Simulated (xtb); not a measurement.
platinum atom (Pt), triplet (GFN-xTB shapes and energies of metal compounds can be far from the true ones). Base run: GFN1-xTB (xtb).

Geometry (Å):
```xyz
1

Pt     0.0000     0.0000     0.0000
```
Charge 0, spin multiplicity 3.
All else is at xtb's defaults.
Base energy -4.09277 Eh.

The base run was repeated with changes; each row names its change, and settings that it needs were set with it.

```csv
change,ΔE vs base (eV),SCF cycles
base,0.00,52
charge = 1; multiplicity = 4,17.56,51
charge = 0; multiplicity = 1,-4.25,55
charge = -1; multiplicity = 2,-6.43,30
charge = 0; multiplicity = 7,13.56,55
charge = 0; multiplicity = 5,6.51,52
charge = 1; multiplicity = 2,12.74,55
charge = 2; multiplicity = 3,46.80,54
```

All states are at the same geometry, so the differences are vertical. In GFN-xTB differences between charges lack an empirical shift and aren't ionisation energies, and spin states lack spin polarisation.
